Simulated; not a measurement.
Valence configurations of the radium ion Ra+ (all share [Rn]). All-electron calculation, Dirac Kohn-Sham, PBEsol, spin-unpolarised, spherical densities, finite nucleus; open shells fill j = l - 1/2 first; Fermi nuclear charge, rms radius 5.7211 fm. Program: a radial shooting solver on a logarithmic mesh with Libxc functionals. Energies are relative to 7s1; eigenvalues in eV.

valence      E (eV)  e(5f5/2)  e(6d3/2)  e(7p1/2)  e(7s1/2)
7s1           0.000         -         -         -    -7.700
6d0.5 7s0.5   0.701         -    -5.958         -    -7.386
6d1           1.427         -    -5.603         -         -
5f0.5 7s0.5   2.686    -2.147         -         -    -7.553
7s0.5 7p0.5   1.292         -         -    -5.395    -7.971
7p1           2.576         -         -    -5.657         -

NIST lists [Rn] 7s1 as the ground configuration; this level of theory agrees among the configurations tried. The energies are those of spherical spin-averaged densities, not of single terms.

Run times: 6 timed runs behind this took 0.17 to 0.2 s of wall time each (median 0.17 s), on one thread of AMD EPYC 7R43. The hosts were shared with other jobs, which can slow a run.
